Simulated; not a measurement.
Task: These are the eigenvalues of the occupied orbitals of an atom or ion with whole-number occupations (hartree). Method: Dirac Kohn-Sham, BLYP, spin-unpolarised, spherical densities, point nucleus; computed with a radial shooting solver on a logarithmic mesh with Libxc functionals.

orbital  eigenvalue
1s1/2     -6743.561
2s1/2     -1358.045
2p1/2     -1314.407
2p3/2     -952.9630
3s1/2     -361.4282
3p1/2     -342.1332
3p3/2     -255.0625
3d3/2     -227.8093
3d5/2     -212.6800
4s1/2     -101.8598
4p1/2     -92.84959
4p3/2     -68.23411
4d3/2     -55.06200
4d5/2     -51.03499
4f5/2     -33.72467
4f7/2     -32.54944
5s1/2     -25.70965
5p1/2     -21.80891
5p3/2     -14.87319
5d3/2      -9.43362
5d5/2      -8.44823
6s1/2      -4.34027
6p1/2      -3.00405
5f5/2      -2.10942
5f7/2      -1.91277
6p3/2      -1.65417
7s1/2      -0.29562
6d3/2      -0.25955
6d5/2      -0.17182

Which element is it, and in what charge state? The configuration may be excited. Open shells, if any, fill j = l - 1/2 first.

Result: Z = 110, darmstadtium, charge 0: Ds in [Rn] 5f14 6d9 7s1. The list shows which subshells hold electrons but not how many an open one holds; the 1s level, -6743.6 hartree, gives Z - s = 116.1 by -(Z - s)^2/2, which with screening and relativity narrows Z to a few neighbours, and the depths of the outer levels then fix element, charge and occupations together.

The calculation behind this took 0.24 s of wall time on one thread (processor not recorded).
